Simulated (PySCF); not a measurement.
[Nd(NCS)2]+ at several levels of theory

Computed with PySCF 2.14.0 (density fitting, no spin-orbit coupling) at the geometry relaxed with PBE0:

```xyz
7
[Nd(NCS)2]+ (singlet in the valence; each metal's 4f electrons, 3 of them, lie in its core potential, out of spins and levels)
Nd    0.0000    0.0000   -1.3040
N     1.7252    0.0000   -0.0520
C     2.6265    0.0000    0.7714
S     3.7833    0.0000    1.8106
N    -1.7252    0.0000   -0.0520
C    -2.6265    0.0000    0.7714
S    -3.7833    0.0000    1.8106
```

| level | basis | state | HOMO (eV) | gap (eV) | charge on Nd1 (e) | population of f-type functions on Nd1 (polarisation alone where 4f lies in the core) | dipole about the centre of mass (D) | largest force component (eV/Å) |
| --- | --- | --- | --- | --- | --- | --- | --- | --- |
| PBE0 | Nd lcecp-1-SVP with ECP49, N def2-SVP, C def2-SVP, S def2-SVP | singlet | -10.95 | 4.03 | 1.41 | 0.07 | 7.29 | 0.01 |
| PBE0 | Nd lcecp-1-TZVP with ECP49, N def2-TZVP, C def2-TZVP, S def2-TZVP | singlet | -10.91 | 4.03 | 1.81 | 0.07 | 7.32 | 0.42 |

In the lcecp rows the 4f levels are missing from HOMO and gap, and the state counts the valence alone.

Charges are Mulliken's, which hang on the basis. The relaxation used the grid (50, 194), these runs (75, 302) or, all-electron (x2c bases, spin-free X2C Hamiltonian), (99, 590).

Problem. A further run in the first row's basis gives HOMO (eV) -10.02, gap (eV) 2.60, charge on Nd1 (e) 1.25, population of f-type functions on Nd1 (polarisation alone where 4f lies in the core) 0.06, dipole about the centre of mass (D) 6.44, largest force component (eV/Å) 0.72. Which level was it?
A. BP86
B. wB97X

Solution. A. The others give HOMO -12.97 eV (wB97X).

In the first row's basis the gap widens with exact exchange: 2.6 eV for BP86 (none); 4.0 eV for PBE0 (a fixed share); 8.0 eV for wB97X (rising or full at long range).

An lcecp potential fixes the number of 4f electrons, so in runs with it no electron can move into or out of that shell.

Run times: 4 timed runs behind this (inputs of 7 atoms) took 9 to 28 s of wall time each, on 2 threads of Arm Neoverse V1. The hosts were shared with other jobs, which can slow a run.
